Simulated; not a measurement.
Total energies of C$_{2}$H$_{6}$AlFO, SMILES `C[CH2][Al]([OH])[F]`.

```xyz
11

C     1.533   -0.002    0.041
C     0.303    0.628   -0.612
Al   -1.411   -0.042    0.002
O    -1.497   -1.239    1.192
F    -2.822    0.548   -0.628
H     1.571   -1.081   -0.126
H     2.461    0.424   -0.352
H     1.536    0.147    1.123
H     0.337    0.500   -1.701
H     0.304    1.716   -0.466
H    -2.315   -1.601    1.528
```

Charge 0, multiplicity 1. Geometry: relaxed with PBE0-D4/def2-TZVP. It is one conformer, not always the lowest. Basis def2-TZVPP.

RPA on PBE orbitals: Hartree–Fock energy of these orbitals -495.66172 Eh, correlation -1.46690 Eh (frozen core).

| functional | energy without D4 (Eh) | D4 term (kJ/mol) |
| --- | --- | --- |
| LDA (SPW92) | -494.59837 | – |
| PBE | -497.15675 | -17.8 |
| revPBE | -497.44218 | -54.7 |
| BLYP | -497.52423 | -39.0 |
| r2SCAN | -497.43201 | -4.5 |
| B97M-V | -497.46906 | – |
| PBE0 | -497.19448 | -15.1 |
| B3LYP | -497.61723 | -28.6 |
| r2SCANh | -497.41735 | -4.7 |
| r2SCAN0 | -497.39647 | -5.2 |
| HSE06 (plane-wave form) | -497.17590 | -14.0 |
| BHLYP | -497.46636 | -21.6 |
| CAM-B3LYP | -497.50316 | -15.2 |
| LC-ωPBE | -497.35883 | – |
| ωB97X-V | -497.46292 | – |
| ωB97M-V | -497.47767 | – |
| B2PLYP | -497.29725 | – |
| PBE-QIDH | -497.07939 | – |

B3LYP takes the VWN-RPA correlation (the form of Gaussian; ORCA's B3LYP/G). HSE06 is the plane-wave form, built on full-range PBE exchange. The double hybrids freeze the cores in their second-order part.

LC-ωPBE has ω = 0.4 bohr⁻¹.

Wall-clock times of runs on this molecule (11 atoms): PBE0-D4/def2-TZVPP single point, 2 s; wB97X-V/def2-TZVPP single point, 6 s; B97M-V/def2-TZVPP single point, 7 s; wB97M-V/def2-TZVPP single point, 8.5 s; PBE0-D4/def2-TZVP relaxation, 32 s; PBE0-D4/def2-TZVP vibrational analysis, 1.8 min. They ran on 4 threads of Arm Neoverse V2. The hosts were shared with other jobs. The program was a development build.
